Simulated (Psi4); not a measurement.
Interaction energy of F2 ··· ClF (SMILES FF and FCl). Monomers: optimised at B3LYP-D3(BJ) (def2-TZVP), held rigid. Orientation: a random orientation, not optimised. Only R, the distance of the centres of mass, is varied, so the lowest point isn't the relaxed dimer.

Geometry at R = 3.22 Å (first 2 atoms: monomer A):
```
4

F      0.6982     0.0000     0.0000
F     -0.6982     0.0000     0.0000
F      0.3508    -2.2593    -2.3288
Cl    -0.5418    -1.1205    -3.1027
```

PBE/def2-TZVP, counterpoise-corrected (Psi4); PBE-D3(BJ)/def2-TZVP, counterpoise-corrected (Psi4); wB97M-V/def2-TZVP, counterpoise-corrected (Psi4); CCSD(T)/aug-cc-pVDZ = Psi4 1.11 with DF-CCSD(T)/aug-cc-pVDZ, frozen core, counterpoise-corrected.

Interaction energies in kcal/mol; the last columns give the difference from CCSD(T):

| R / Å | PBE/def2-TZVP | PBE-D3(BJ)/def2-TZVP | wB97M-V/def2-TZVP | CCSD(T)/aug-cc-pVDZ | PBE/def2-TZVP − CCSD(T)/aug-cc-pVDZ | PBE-D3(BJ)/def2-TZVP − CCSD(T)/aug-cc-pVDZ | wB97M-V/def2-TZVP − CCSD(T)/aug-cc-pVDZ |
|---|---|---|---|---|---|---|---|
| 2.60 | 4.56 | 3.99 | 3.23 | 4.37 | 0.19 | -0.38 | -1.14 |
| 2.85 | 1.46 | 0.97 | 0.56 | 1.26 | 0.20 | -0.30 | -0.71 |
| 2.98 | 0.73 | 0.27 | 0.00 | 0.54 | 0.18 | -0.27 | -0.55 |
| 3.22 | 0.10 | -0.28 | -0.39 | -0.05 | 0.15 | -0.23 | -0.34 |
| 3.42 | -0.07 | -0.39 | -0.42 | -0.20 | 0.13 | -0.19 | -0.23 |
| 3.59 | -0.11 | -0.38 | -0.39 | -0.23 | 0.11 | -0.15 | -0.16 |
| 3.92 | -0.10 | -0.28 | -0.27 | -0.19 | 0.09 | -0.10 | -0.09 |
| 4.19 | -0.06 | -0.20 | -0.19 | -0.14 | 0.08 | -0.06 | -0.05 |
| 4.73 | -0.01 | -0.09 | -0.09 | -0.07 | 0.06 | -0.01 | -0.02 |
| 5.40 | 0.00 | -0.03 | -0.04 | -0.03 | 0.03 | 0.00 | -0.01 |
| 6.45 | 0.00 | -0.01 | -0.01 | -0.01 | 0.01 | 0.00 | 0.00 |
| 7.73 | 0.00 | 0.00 | 0.00 | 0.00 | 0.00 | 0.00 | 0.00 |

PBE/def2-TZVP is furthest from CCSD(T)/aug-cc-pVDZ at 2.85 (0.20 kcal/mol, above); its mean absolute difference over the points is 0.10 kcal/mol.

PBE-D3(BJ)/def2-TZVP is furthest from CCSD(T)/aug-cc-pVDZ at 2.60 (-0.38 kcal/mol, below); its mean absolute difference over the points is 0.14 kcal/mol.

wB97M-V/def2-TZVP is furthest from CCSD(T)/aug-cc-pVDZ at 2.60 (-1.14 kcal/mol, below); its mean absolute difference over the points is 0.27 kcal/mol.
